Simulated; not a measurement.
Reactions of `OC1C[SiH2]N1`.

Gas-phase electronic energies from the program, PBE0-D4/def2-TZVP geometries. CCSD(T)/CBS is the MP2 limit (def2-TZVPP, def2-QZVPP) plus CCSD(T) − MP2 in def2-TZVPP, frozen cores. This one scheme is used for every species, atoms too. For atomizations the MP2-based limit and the directly extrapolated one differ by several kJ/mol either way, and by 10 to 25 for some Ge, Se and Sn compounds, so smaller differences from it don't rank the levels. DFT in def2-TZVPP. No spin–orbit coupling; open shells (•) take unrestricted orbitals. Spin–orbit coupling would lower the free atoms: a little for C, O, Si. One conformer a species, not always the lowest.

| reaction | CCSD(T)/CBS(def2) (kcal/mol) |
| --- | --- |
| `OC1C[SiH2]N1` → 2 C• + 7 H• + N• + O• + Si• | 1067.9 |
| `OC1C[SiH2]N1` → `CN1C[SiH]1O` | -9.4 |
| `OC1C[SiH2]N1` → `CN([SiH3])C=O` | ? |
| `OC1C[SiH2]N1` → `C/C(O)=N\[SiH3]` | -10.2 |
| `OC1C[SiH2]N1` → `C=NCO[SiH3]` | ? |
| `OC1C[SiH2]N1` → `CN(C)[Si]O` | -23.9 |
| `OC1C[SiH2]N1` + H₂ → `C1C[SiH2]N1` + H₂O | -16.6 |
| `OC1C[SiH2]N1` → `NC1([SiH3])CO1` | 35.0 |

Task: Fill in the missing values. (Estimate.)

Result: the program gave: `OC1C[SiH2]N1` → `CN([SiH3])C=O`: -9.3 kcal/mol; `OC1C[SiH2]N1` → `C=NCO[SiH3]`: +4.9 kcal/mol.

Largest T1 diagnostic: 0.015, for `CN([SiH3])C=O`.

Wall-clock times of runs on species here (2 to 12 atoms): CCSD(T)/def2-QZVPP single point (2 runs), 0.15 to 1.4 s each on 2 threads; CCSD(T)/def2-TZVPP single point (10 runs), 0.1 s to 7.6 min each on 2 to 4 threads. They ran on various Arm Neoverse and Intel Xeon processors (where recorded). Some hosts were shared with other jobs. The program was a development build.
